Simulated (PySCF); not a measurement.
Screening by computed properties: pick the candidate that meets the target.

Each SMILES stands for a single optimised conformer of the isolated species, non-relativistic unless stated; the electronic structure was computed with PySCF and density fitting.

The conformers computed, where there is a choice (atom-mapped SMILES and torsion angles):
- `[CH2:1]=[CH:2][AlH:3][CH:4]([CH3:5])[CH3:6]`: C1–C2–Al3–C4 180°, C2–Al3–C4–C5 -172°
- `[CH3:1][C:2](=[O:3])[SiH2:4][F:5]`: C1–C2–Si4–F5 -2°
- `[SiH3:1][SiH2:2][PH2:3]`: H–P3–Si2–Si1 -165°, H–P3–Si2–Si1 -71°
- `[SiH3:1][CH2:2][CH2:3][SiH3:4]`: Si1–C2–C3–Si4 180°
- `[CH2:1]=[CH:2][B:3]1[O:4][BH:5][O:6][B:7]([CH3:8])[O:9]1`: C1–C2–B3–O4 1°

(1) Wanted: lowest triplet excitation (Tamm–Dancoff) between 3.5 eV and 6 eV (TDA CAM-B3LYP/def2-SVPD) and lowest singlet excitation above 6 eV (TDDFT CAM-B3LYP/def2-SVPD), at PBE0-D3(BJ)/def2-SVP geometries. Which candidate meets both?
A. `C=[CH][AlH][CH](C)C`
B. `[SiH3]CC[SiH3]`
C. `O=C(C)[SiH2]F`
D. `[SiH3][SiH2]P`

(2) Wanted: vertical ionisation energy between 9.4 eV and 9.8 eV (ΔSCF CAM-B3LYP/def2-SVPD) and electronic spatial extent ⟨r²⟩ about the centre of nuclear charge below 1200 bohr² (CAM-B3LYP/def2-SVPD), at PBE0-D3(BJ)/def2-SVP geometries. Which candidate meets both?
A. `CC(=O)[SiH2]F`
B. `C=[CH][AlH][CH](C)C`
C. `[SiH3]CC[SiH3]`
D. `C=CB1OBOB(C)O1`

(3) Wanted: HOMO energy above -8.8 eV (CAM-B3LYP/def2-SVPD) and smallest rotational constant below 1.6 GHz (PBE0-D3(BJ)/def2-SVP), at PBE0-D3(BJ)/def2-SVP geometries. Which candidate meets both?
A. `[SiH3][SiH2]P`
B. `[SiH3]CC[SiH3]`
C. `CC(=O)[SiH2]F`
D. `C=[CH][AlH][CH](C)C`
E. `C=CB1OBOB(C)O1`

## Answers

(1) D. Computed values:
```csv
species,lowest triplet excitation (Tamm–Dancoff),lowest singlet excitation
O=C(C)[SiH2]F,2.93 eV,3.59 eV
C=[CH][AlH][CH](C)C,3.98 eV,4.64 eV
[SiH3][SiH2]P,5.58 eV,6.37 eV
[SiH3]CC[SiH3],7.00 eV,7.31 eV
```

(2) A. Computed values:
| species | vertical ionisation energy | electronic spatial extent ⟨r²⟩ about the centre of nuclear charge |
| --- | --- | --- |
| C=[CH][AlH][CH](C)C | 9.09 eV | 1102 bohr² |
| CC(=O)[SiH2]F | 9.63 eV | 588 bohr² |
| [SiH3]CC[SiH3] | 10.06 eV | 906 bohr² |
| C=CB1OBOB(C)O1 | 10.43 eV | 1319 bohr² |

(3) D. Computed values:
| species | HOMO energy | smallest rotational constant |
| --- | --- | --- |
| C=CB1OBOB(C)O1 | -9.49 eV | 0.858 GHz |
| [SiH3]CC[SiH3] | -9.35 eV | 1.358 GHz |
| [SiH3][SiH2]P | -8.85 eV | 1.822 GHz |
| CC(=O)[SiH2]F | -8.73 eV | 2.008 GHz |
| C=[CH][AlH][CH](C)C | -8.41 eV | 1.121 GHz |

Wall-clock times with 10 to 17 atoms in the input: PBE0-D3(BJ)/def2-SVP geometry optimisation (5 runs), 17 s to 2.9 min each; TDDFT CAM-B3LYP/def2-SVPD (5 runs), 29 s to 13 min each. They ran on one thread of Intel Xeon at 2.5 GHz (where recorded). This isn't a like-for-like benchmark. Some hosts were shared with other jobs.
